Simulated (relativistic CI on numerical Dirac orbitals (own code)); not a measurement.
# Electric-dipole lines of Lv XLIX

Method of calculation: Dirac-Coulomb-Breit CI, orbitals from a KLI potential per configuration, model QED, unscaled Slater integrals (own radial code, finite nucleus).

Configuration list (outside the closed core [Kr] 4d10 4f14): 5s²5p⁶, 5s²5p⁵5d, 5s²5p⁵5f, 5s5p⁶5d, 5s²5p⁵5g, 5s5p⁶5f, 5s²5p⁵6s, 5s5p⁶5g, 5p⁶5d², 5p⁵5d³, 5p⁵5d²5f, 5p⁵5d²5g, 5p⁵5d²6s. Double excitations out of closed p, d and f shells are left out; levels of such configurations are missing from the list, as are those of other unlisted configurations, and high levels can miss mixing partners.

```csv
λ vac (Å),Lower,Upper,A (s⁻¹),log gf,S velocity/length
21.401,5s²5p⁶ ¹S0 [1],5s²5p⁵6s ¹P°1 [23],8.28e+12,0.23,0.91
23.434,5s²5p⁶ ¹S0 [1],5s²5p⁵5d ³D°1 [19],1.29e+13,0.50,0.86
26.209,5s²5p⁵5d ¹D°2 [7],5s5p⁶5d ¹D2 [30],4.67e+12,0.38,0.92
26.398,5s²5p⁵5g ³H°6 [31],5s5p⁶5g ³G5 [52],7.05e+12,0.91,0.88
26.417,5s²5p⁵5d ³F°3 [4],5s5p⁶5d ³D2 [25],7.82e+12,0.61,0.98
26.418,5s²5p⁵5f ³G5 [14],5s5p⁶5f ³F°4 [44],7.02e+12,0.82,0.92
26.426,5s²5p⁵5f ³G4 [12],5s5p⁶5f ³F°3 [43],7.24e+12,0.72,0.93
26.447,5s²5p⁵5d ³F°4 [6],5s5p⁶5d ³D3 [26],7.02e+12,0.71,1.00
43.295,5s²5p⁵5d ³D°2 [5],5s²5p⁵5f ³F3 [13],1.73e+12,0.53,0.96
43.321,5s²5p⁵5d ³P°1 [3],5s²5p⁵5f ³D2 [11],1.27e+12,0.25,0.91
43.507,5s²5p⁵5d ³F°3 [4],5s²5p⁵5f ³G4 [12],2.12e+12,0.73,0.99
48.412,5s²5p⁶ ¹S0 [1],5s²5p⁵5d ¹P°1 [9],3.09e+12,0.51,0.74
49.884,5s²5p⁵5d ¹D°2 [7],5s²5p⁵5f ¹F3 [15],1.29e+12,0.53,0.90
49.971,5s²5p⁵5d ³F°4 [6],5s²5p⁵5f ³G5 [14],1.56e+12,0.81,0.99
50.053,5s²5p⁵5d ³F°3 [21],5s²5p⁵5f ³G4 [39],1.55e+12,0.72,0.97
50.160,5s²5p⁵5d ³D°3 [8],5s²5p⁵5f ³F4 [16],1.41e+12,0.68,0.95
51.757,5s²5p⁵5f ³F3 [13],5s²5p⁵5g ³G°4 [32],9.57e+11,0.54,1.01
51.936,5s²5p⁵5f ³G4 [12],5s²5p⁵5g ³H°5 [29],1.20e+12,0.73,1.05
54.455,5s²5p⁵5f ³G5 [14],5s²5p⁵5g ³H°6 [31],1.09e+12,0.80,1.06
54.527,5s²5p⁵5f ³F4 [16],5s²5p⁵5g ³G°5 [35],1.03e+12,0.70,1.00
```

Terms are leading LS components. Brackets give the number of a level in order of energy, since labels repeat. The list gives strong lines, with weight on those to low levels, among the lowest 200 of 1252 levels, so that lines to higher ones, which can be the strongest, are missing. Levels whose partners in the same complex of configurations lie outside the list can be far off, and so can their lines. Rates are taken at the computed energies, electric ones in the length gauge. A velocity-to-length ratio far from 1 marks an uncertain rate.

At this charge energies of transitions that change n are usually good to better than 1 %, and those within a shell (Δn = 0) to a few per cent.

(1) From the table, what is the radiative lifetime of 5s²5p⁵6s ¹P°1?

Results:

(1) The listed rates from this level add up to about 8.28e+12 s⁻¹, 100 % of its decay; with all channels τ = 1.21e-13 s.

LS names give the leading component of a level, which can be under half, so a name can repeat, a term be missing and a line seem to break the LS rules.

The calculation behind this took 2.2 s (wall time) on one thread of Arm Neoverse N1. The host was shared, so the time is rough.
